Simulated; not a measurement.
Results of a calculation; reference values are marked as such.
Dispersion coefficients C6 (hartree bohr^6) between ground-configuration atoms and ions, from the Casimir-Polder integral (3/pi) of alpha_A(iw) alpha_B(iw). Level of theory: scalar-relativistic Kohn-Sham, LB94 model potential, spin-polarised, spherical densities, finite nucleus; open shells are filled with parallel spins first (spin-orbit coupling, left out, can overturn this in heavy ions); Fermi nuclear charge, rms radius of each element as measured or else 0.836 A^(1/3) + 0.57 fm (a radial shooting solver on a logarithmic mesh with Libxc functionals). Response by self-consistent Sternheimer equations with the Hartree and adiabatic LDA kernel, the relativistic mass of each level held fixed and spin-orbit coupling left out. For heavy and open-shell atoms this level of theory can miss by tens of per cent.

| C6 | La2+ | Ca2+ | Ra+ | C+ | Rn | Bi |
|---|---|---|---|---|---|---|
| La2+ | 106.0 |  |  |  |  |  |
| Ca2+ | 33.61 | 11.34 |  |  |  |  |
| Ra+ | 266.0 | 75.64 | 833.4 |  |  |  |
| C+ | 38.16 | 11.64 | 100.8 | 14.07 |  |  |
| Rn | 202.6 | 61.70 | 538.5 | 74.67 | 396.7 |  |
| Bi | 234.3 | 68.63 | 675.3 | 87.91 | 468.5 | 570.2 |

Static polarisabilities (bohr^3): La2+ ([Xe] 5d1) 15.05, Ca2+ ([Ar]) 3.392, Ra+ ([Rn] 7s1) 78.32, C+ ([He] 2s2 2p1) 6.046, Rn ([Rn]) 32.80, Bi ([Hg] 6p3) 49.07. The combination rule 2 Ca Cb / ((alpha_b/alpha_a) Ca + (alpha_a/alpha_b) Cb) gives 510.1 for Ra+-Rn, against 538.5 from the integral.

Time and hardware: 6 timed runs behind this took 0.18 to 4.1 s of wall time each (median 2.1 s), on one thread (processor not recorded).
